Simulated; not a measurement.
Species: adamantane-like cage (HGe)3(but-3-enylGe)O6 (charge 0, multiplicity 1).

Computed with PBE0-D3(BJ)/def2-SVP. No frequencies were computed at this level.

Input:
```yaml
crystal:
  periodic: [false, false, false]
  atoms:
    - { symbol: Ge, position_ang: [0.236193, -0.560301, -0.356837] }
    - { symbol: Ge, position_ang: [0.084475, -2.70362, -2.463234] }
    - { symbol: Ge, position_ang: [-1.950379, -0.541295, -2.425649] }
    - { symbol: Ge, position_ang: [-1.958228, -2.62166, -0.30922] }
    - { symbol: O, position_ang: [1.08689, -1.683539, -1.456679] }
    - { symbol: O, position_ang: [-0.857973, 0.37677, -1.42043] }
    - { symbol: O, position_ang: [-0.865668, -1.604561, 0.595319] }
    - { symbol: O, position_ang: [-2.894538, -1.553346, -1.343274] }
    - { symbol: O, position_ang: [-0.964861, -3.601594, -1.377832] }
    - { symbol: O, position_ang: [-0.957776, -1.630318, -3.38352] }
    - { symbol: H, position_ang: [0.878008, -3.59737, -3.339224] }
    - { symbol: H, position_ang: [-2.809851, 0.317566, -3.274101] }
    - { symbol: H, position_ang: [-2.823321, -3.453199, 0.560685] }
    - { symbol: C, position_ang: [1.382947, 0.581933, 0.778999] }
    - { symbol: C, position_ang: [0.545243, 1.562744, 1.596325] }
    - { symbol: C, position_ang: [1.428857, 2.38994, 2.478081] }
    - { symbol: C, position_ang: [1.501694, 3.706486, 2.433939] }
    - { symbol: H, position_ang: [2.076772, 1.111793, 0.127546] }
    - { symbol: H, position_ang: [1.958587, -0.07696, 1.428497] }
    - { symbol: H, position_ang: [-0.026527, 2.206125, 0.924888] }
    - { symbol: H, position_ang: [-0.160192, 0.997719, 2.212977] }
    - { symbol: H, position_ang: [2.031828, 1.829824, 3.180643] }
    - { symbol: H, position_ang: [2.146994, 4.264094, 3.090498] }
    - { symbol: H, position_ang: [0.910628, 4.282769, 1.741602] }
basis:
  gaussian: { orbitals: def2-svp }
hamiltonian:
  xc: pbe0
  dispersion: d3bj
relax:
  max_steps: 150
```

Output:

```
Functional definition: PBE0
3396 factors; integrals over basis functions are off by at most 2.1e-4 eV
mean field evaluation 1: about -242560.3070 eV, gradient 1.2e2 eV
mean field evaluation 2: about -242531.8722 eV, gradient 1.7e2 eV
mean field evaluation 4: about -242586.1680 eV, gradient 5.1e0 eV
mean field evaluation 8: about -242586.3007 eV, gradient 1.3e-1 eV
mean field evaluation 16: about -242586.3008 eV, gradient 4.1e-5 eV
mean field -242586.30076928 eV, -8914.8821223707 hartree, gradient 4.1e-5 eV, S^2 0.000000; 0 other end points of the search recorded, 0 dependent functions left out
reference -242586.30081494 eV, -8914.8821240486 hartree; 105, 105 occupied and 213, 213 virtual orbitals, 3396 factors
relax step   1: F+E_penalty+E_count = -242587.09373461 eV  Δ(F+E_penalty+E_count) = +0.000e0 eV  max|allowed force component| = 1.007e0 eV/Å  Δτ_max = 0.0000 Å  (29 SCF iters, accepted)
these checks for a lower state are left out or cut short: starts, cluster_reference, orbital_swaps, neighbouring_geometries, increment
3396 factors; integrals over basis functions are off by at most 2.3e-4 eV
mean field -242586.50022037 eV, -8914.8894520629 hartree, gradient 8.0e-6 eV, S^2 0.000000; 0 other end points of the search recorded, 0 dependent functions left out
reference -242586.50026625 eV, -8914.8894537491 hartree; 105, 105 occupied and 213, 213 virtual orbitals, 3396 factors
relax step   2: F+E_penalty+E_count = -242587.28994591 eV  Δ(F+E_penalty+E_count) = -1.962e-1 eV  max|allowed force component| = 3.405e-1 eV/Å  Δτ_max = 0.0641 Å  (32 SCF iters, accepted)
these checks for a lower state are left out or cut short: starts, cluster_reference, orbital_swaps, neighbouring_geometries, increment
3396 factors; integrals over basis functions are off by at most 2.3e-4 eV
mean field -242586.51727886 eV, -8914.8900789509 hartree, gradient 1.9e-5 eV, S^2 0.000000; 0 other end points of the search recorded, 0 dependent functions left out
reference -242586.51732479 eV, -8914.8900806389 hartree; 105, 105 occupied and 213, 213 virtual orbitals, 3396 factors
relax step   3: F+E_penalty+E_count = -242587.30683551 eV  Δ(F+E_penalty+E_count) = -1.689e-2 eV  max|allowed force component| = 1.374e-1 eV/Å  Δτ_max = 0.0560 Å  (32 SCF iters, accepted)
these checks for a lower state are left out or cut short: starts, cluster_reference, orbital_swaps, neighbouring_geometries, increment
3396 factors; integrals over basis functions are off by at most 2.3e-4 eV
mean field evaluation 32: about -242586.2764 eV, gradient 6.0e0 eV
mean field -242586.48909185 eV, -8914.8890430975 hartree, gradient 1.5e-5 eV, S^2 0.000000; 0 other end points of the search recorded, 0 dependent functions left out
reference -242586.48913772 eV, -8914.8890447831 hartree; 105, 105 occupied and 213, 213 virtual orbitals, 3396 factors
relax step   4: F+E_penalty+E_count = -242587.27758312 eV  Δ(F+E_penalty+E_count) = +2.925e-2 eV  max|allowed force component| = 6.045e-1 eV/Å  Δτ_max = 0.1668 Å  (31 SCF iters, rejected (line search))
these checks for a lower state are left out or cut short: starts, cluster_reference, orbital_swaps, neighbouring_geometries, increment
3396 factors; integrals over basis functions are off by at most 2.3e-4 eV
mean field -242586.52042619 eV, -8914.8901946133 hartree, gradient 1.9e-5 eV, S^2 0.000000; 0 other end points of the search recorded, 0 dependent functions left out
reference -242586.52047207 eV, -8914.8901962991 hartree; 105, 105 occupied and 213, 213 virtual orbitals, 3396 factors
relax step   5: F+E_penalty+E_count = -242587.30977956 eV  Δ(F+E_penalty+E_count) = -2.944e-3 eV  max|allowed force component| = 1.286e-1 eV/Å  Δτ_max = 0.0443 Å  (32 SCF iters, accepted)
these checks for a lower state are left out or cut short: starts, cluster_reference, orbital_swaps, neighbouring_geometries, increment
3396 factors; integrals over basis functions are off by at most 2.3e-4 eV
mean field -242586.51999169 eV, -8914.8901786454 hartree, gradient 1.9e-5 eV, S^2 0.000000; 0 other end points of the search recorded, 0 dependent functions left out
reference -242586.52003758 eV, -8914.8901803321 hartree; 105, 105 occupied and 213, 213 virtual orbitals, 3396 factors
relax step   6: F+E_penalty+E_count = -242587.30953351 eV  Δ(F+E_penalty+E_count) = +2.461e-4 eV  max|allowed force component| = 8.646e-2 eV/Å  Δτ_max = 0.0680 Å  (31 SCF iters, rejected (line search))
these checks for a lower state are left out or cut short: starts, cluster_reference, orbital_swaps, neighbouring_geometries, increment
3396 factors; integrals over basis functions are off by at most 2.3e-4 eV
mean field -242586.52107364 eV, -8914.8902184066 hartree, gradient 1.9e-5 eV, S^2 0.000000; 0 other end points of the search recorded, 0 dependent functions left out
reference -242586.52111950 eV, -8914.8902200920 hartree; 105, 105 occupied and 213, 213 virtual orbitals, 3396 factors
relax step   7: F+E_penalty+E_count = -242587.31074316 eV  Δ(F+E_penalty+E_count) = -9.636e-4 eV  max|allowed force component| = 3.473e-2 eV/Å  Δτ_max = 0.0340 Å  (32 SCF iters, accepted)
these checks for a lower state are left out or cut short: starts, cluster_reference, orbital_swaps, neighbouring_geometries, increment
3396 factors; integrals over basis functions are off by at most 2.3e-4 eV
mean field evaluation 64: about -242586.5211 eV, gradient 2.6e-4 eV
mean field -242586.52111913 eV, -8914.8902200784 hartree, gradient 2.7e-5 eV, S^2 0.000000; 0 other end points of the search recorded, 0 dependent functions left out
reference -242586.52116501 eV, -8914.8902217644 hartree; 105, 105 occupied and 213, 213 virtual orbitals, 3396 factors
relax step   8: F+E_penalty+E_count = -242587.31050057 eV  Δ(F+E_penalty+E_count) = +2.426e-4 eV  max|allowed force component| = 5.936e-2 eV/Å  Δτ_max = 0.0412 Å  (31 SCF iters, rejected (line search))
these checks for a lower state are left out or cut short: starts, cluster_reference, orbital_swaps, neighbouring_geometries, increment
3396 factors; integrals over basis functions are off by at most 2.3e-4 eV
mean field -242586.52096298 eV, -8914.8902143399 hartree, gradient 2.6e-5 eV, S^2 0.000000; 0 other end points of the search recorded, 0 dependent functions left out
reference -242586.52100885 eV, -8914.8902160257 hartree; 105, 105 occupied and 213, 213 virtual orbitals, 3396 factors
relax step   9: F+E_penalty+E_count = -242587.31052447 eV  Δ(F+E_penalty+E_count) = +2.187e-4 eV  max|allowed force component| = 3.362e-2 eV/Å  Δτ_max = 0.0204 Å  (32 SCF iters, rejected (line search))
these checks for a lower state are left out or cut short: starts, cluster_reference, orbital_swaps, neighbouring_geometries, increment
3396 factors; integrals over basis functions are off by at most 2.3e-4 eV
mean field -242586.52143464 eV, -8914.8902316732 hartree, gradient 2.3e-5 eV, S^2 0.000000; 0 other end points of the search recorded, 0 dependent functions left out
reference -242586.52148052 eV, -8914.8902333589 hartree; 105, 105 occupied and 213, 213 virtual orbitals, 3396 factors
relax step  10: F+E_penalty+E_count = -242587.31097778 eV  Δ(F+E_penalty+E_count) = -2.346e-4 eV  max|allowed force component| = 1.063e-2 eV/Å  Δτ_max = 0.0102 Å  (25 SCF iters, accepted)
these checks for a lower state are left out or cut short: starts, cluster_reference, orbital_swaps, neighbouring_geometries, increment
3396 factors; integrals over basis functions are off by at most 2.3e-4 eV
mean field -242586.52145779 eV, -8914.8902325237 hartree, gradient 1.2e-5 eV, S^2 0.000000; 0 other end points of the search recorded, 0 dependent functions left out
reference -242586.52150367 eV, -8914.8902342100 hartree; 105, 105 occupied and 213, 213 virtual orbitals, 3396 factors
relax step  11: F+E_penalty+E_count = -242587.31100886 eV  Δ(F+E_penalty+E_count) = -3.108e-5 eV  max|allowed force component| = 1.324e-2 eV/Å  Δτ_max = 0.0117 Å  (26 SCF iters, accepted)
these checks for a lower state are left out or cut short: starts, cluster_reference, orbital_swaps, neighbouring_geometries, increment
3396 factors; integrals over basis functions are off by at most 2.3e-4 eV
mean field -242586.52150979 eV, -8914.8902344346 hartree, gradient 8.2e-5 eV, S^2 0.000000; 0 other end points of the search recorded, 0 dependent functions left out
reference -242586.52155567 eV, -8914.8902361210 hartree; 105, 105 occupied and 213, 213 virtual orbitals, 3396 factors
relax step  12: F+E_penalty+E_count = -242587.31102845 eV  Δ(F+E_penalty+E_count) = -1.959e-5 eV  max|allowed force component| = 5.120e-3 eV/Å  Δτ_max = 0.0044 Å  (22 SCF iters, accepted)
3396 factors; integrals over basis functions are off by at most 2.3e-4 eV
mean field evaluation 96: about -242586.4489 eV, gradient 1.4e0 eV
mean field -242586.52150979 eV, -8914.8902344346 hartree, gradient 8.2e-5 eV, S^2 0.000000; 1 other end points of the search recorded, 0 dependent functions left out
reference -242586.52155567 eV, -8914.8902361210 hartree; 105, 105 occupied and 213, 213 virtual orbitals, 3396 factors
Total energy: -242587.31107434 eV, -8914.9192503968 hartree
Atom 0 at     0.251214    -0.550400    -0.342842 Å, force     0.001566     0.002911     0.001734 eV/Å
Atom 1 at     0.111739    -2.712462    -2.469104 Å, force     0.000045    -0.000338    -0.000112 eV/Å
Atom 2 at    -1.952344    -0.498084    -2.436895 Å, force    -0.000524     0.000042    -0.000610 eV/Å
Atom 3 at    -1.976058    -2.618813    -0.278680 Å, force     0.000270     0.000441     0.000198 eV/Å
Atom 4 at     1.111575    -1.670080    -1.433087 Å, force    -0.000079    -0.000098    -0.000079 eV/Å
Atom 5 at    -0.825887     0.404635    -1.402848 Å, force     0.001182    -0.000059     0.001165 eV/Å
Atom 6 at    -0.848526    -1.580947     0.618738 Å, force     0.000475    -0.001230    -0.001169 eV/Å
Atom 7 at    -2.901548    -1.527742    -1.337873 Å, force     0.000099    -0.000106     0.000219 eV/Å
Atom 8 at    -0.966017    -3.601723    -1.366602 Å, force    -0.000265     0.000221     0.000354 eV/Å
Atom 9 at    -0.943993    -1.614212    -3.389381 Å, force     0.000192    -0.000305    -0.000104 eV/Å
Atom 10 at     0.931210    -3.627969    -3.360088 Å, force    -0.000418     0.000039     0.000614 eV/Å
Atom 11 at    -2.820587     0.396528    -3.302810 Å, force     0.000392    -0.000234    -0.000140 eV/Å
Atom 12 at    -2.863255    -3.459995     0.620960 Å, force     0.000077     0.000754    -0.000048 eV/Å
Atom 13 at     1.371520     0.554636     0.753077 Å, force    -0.005104     0.002240     0.001324 eV/Å
Atom 14 at     0.546890     1.523012     1.608004 Å, force     0.004926    -0.005120    -0.001888 eV/Å
Atom 15 at     1.411973     2.381388     2.477064 Å, force    -0.000271     0.001265    -0.001944 eV/Å
Atom 16 at     1.484442     3.710966     2.410267 Å, force     0.001194     0.003695     0.001714 eV/Å
Atom 17 at     2.058530     1.098161     0.085973 Å, force     0.001052     0.000484    -0.001101 eV/Å
Atom 18 at     1.984582    -0.116744     1.375513 Å, force    -0.000895    -0.002003    -0.000147 eV/Å
Atom 19 at    -0.077561     2.157241     0.958654 Å, force    -0.001885     0.001955    -0.000202 eV/Å
Atom 20 at    -0.147929     0.941851     2.239728 Å, force     0.000248    -0.001293     0.001105 eV/Å
Atom 21 at     2.035116     1.849581     3.208487 Å, force    -0.000802    -0.000319    -0.000298 eV/Å
Atom 22 at     2.141807     4.282181     3.071010 Å, force    -0.001996    -0.002060    -0.002396 eV/Å
Atom 23 at     0.882907     4.278991     1.692736 Å, force     0.000521    -0.000880     0.001811 eV/Å
Dipole moment:     0.133816     0.132114     0.152477 e Å
```

Cost: very roughly 16 core-minutes.
